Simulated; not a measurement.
Computed with an electronic-structure code on PBE0-D4/def2-TZVP structures; ΔE is electronic, products minus reactants. CCSD(T)/CBS is the MP2 limit (def2-TZVPP, def2-QZVPP) plus CCSD(T) − MP2 in def2-TZVPP, frozen cores. This one scheme is used for every species. Double bonds are as drawn, so ΔE can hold a change between cis and trans. DFT in def2-TZVPP. Each species was taken in one conformer, which may not be the lowest.

Reaction (substitution at a C–O bond): `B/C=C(/O)F` + NH₃ → `B/C=C(/N)F` + H₂O

```json
{"level": "PBE0-D4", "ΔE (eV)": "-0.24"}
{"level": "ωB97M-V", "ΔE (eV)": "-0.19"}
{"level": "r2SCAN", "ΔE (eV)": "-0.20"}
{"level": "SCS-MP2/def2-QZVPP", "ΔE (eV)": "-0.22"}
```

(1) What does CCSD(T)/CBS give? (An estimate is asked.)

Largest T1 diagnostic among the species: 0.013.

Results:

(1) The program gave: -0.22 eV. The listed levels differ from it by -0.02, 0.03, 0.02, 0.00 eV.

At CCSD(T), def2-SVP lies +0.08 eV from the extrapolated value and def2-TZVPP +0.04 eV. Leaving LDA and LC-ωPBE aside and taking each functional with its dispersion term where it has one, the values, not all of them listed here, spread over 0.07 eV, from PBE0-D4 to B97M-V. LDA lies −0.06 eV from PBE without D4.

CCSD(T)/CBS has its own doubt, a few kJ/mol and more with outer-core shells, so smaller differences from it don't rank the levels.

Wall-clock times of runs on species here (3 to 10 atoms): PBE0-D4/def2-TZVPP single point (4 runs), 0.2 to 11 s each; PBE0-D4/def2-TZVP vibrational analysis (4 runs), 0.8 s to 5.3 min each. They ran on 2 threads of various AMD EPYC and Intel Xeon processors (where recorded). Some hosts were shared, so the times are rough. The program was a development build.
